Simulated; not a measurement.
Results of a calculation; reference values are marked as such.
Question: Ionisation ladder of fermium, from Fm44+ to Fm65+. Each ion is in the ground configuration listed by NIST, and IE = E(next ion) - E(this ion). Level of theory: Dirac Kohn-Sham, relativistic LDA (MacDonald-Vosko exchange, VWN5 correlation), spin-unpolarised, spherical densities, finite nucleus; open shells fill j = l - 1/2 first; Fermi nuclear charge, rms radius 5.89 fm (estimated from 0.836 A^(1/3) + 0.57 fm) (a radial shooting solver on a logarithmic mesh with Libxc functionals).

| species | configuration | IE, Delta-SCF (eV) | -e(HOMO) (eV) | HOMO |
|---|---|---|---|---|
| Fm44+ | [Kr] 4d10 4f10 | 2213.7 | 2174.4 | 4f7/2 |
| Fm45+ | [Kr] 4d10 4f9 | 2292.9 | 2253.1 | 4f7/2 |
| Fm46+ | [Kr] 4d10 4f8 | ? | 2332.8 | 4f7/2 |
| Fm47+ | [Kr] 4d10 4f7 | 2454.3 | 2413.5 | 4f7/2 |
| Fm48+ | [Kr] 4d10 4f6 | 2561.0 | 2519.3 | 4f5/2 |
| Fm49+ | [Kr] 4d10 4f5 | 2645.3 | 2603.0 | 4f5/2 |
| Fm50+ | [Kr] 4d10 4f4 | 2730.6 | 2687.8 | 4f5/2 |
| Fm51+ | [Kr] 4d10 4f3 | 2816.9 | 2773.6 | 4f5/2 |
| Fm52+ | [Kr] 4d10 4f2 | 2904.2 | 2860.4 | 4f5/2 |
| Fm53+ | [Kr] 4d10 4f1 | 2992.5 | 2948.2 | 4f5/2 |
| Fm54+ | [Kr] 4d10 | 3401.6 | 3361.4 | 4d5/2 |
| Fm55+ | [Kr] 4d9 | ? | 3441.9 | 4d5/2 |
| Fm56+ | [Kr] 4d8 | 3563.9 | 3523.1 | 4d5/2 |
| Fm57+ | [Kr] 4d7 | 3645.9 | 3604.8 | 4d5/2 |
| Fm58+ | [Kr] 4d6 | ? | 3687.1 | 4d5/2 |
| Fm59+ | [Kr] 4d5 | 3811.6 | 3770.0 | 4d5/2 |
| Fm60+ | [Kr] 4d4 | 3988.3 | 3945.3 | 4d3/2 |
| Fm61+ | [Kr] 4d3 | 4074.8 | 4031.5 | 4d3/2 |
| Fm62+ | [Kr] 4d2 | 4161.8 | 4118.2 | 4d3/2 |
| Fm63+ | [Kr] 4d1 | 4249.4 | 4205.5 | 4d3/2 |
| Fm64+ | [Kr] | 4586.4 | 4544.6 | 4p3/2 |
| Fm65+ | [Ar] 3d10 4s2 4p5 | ? | 4628.2 | 4p3/2 |

Estimate the withheld Delta-SCF values.

Answer: Fm46+: 2373.1 eV (NIST 2300); Fm55+: 3482.5 eV (NIST 3480); Fm58+: 3728.5 eV (NIST 3730); Fm65+: 4670.1 eV (NIST 4670).

Beside tabulated values, note that spin-unpolarised runs miss the spin-polarisation part of the exchange energy of open shells.

Timing: 23 timed runs behind this took 0.07 to 0.11 s of wall time each (median 0.09 s), on one thread (processor not recorded).
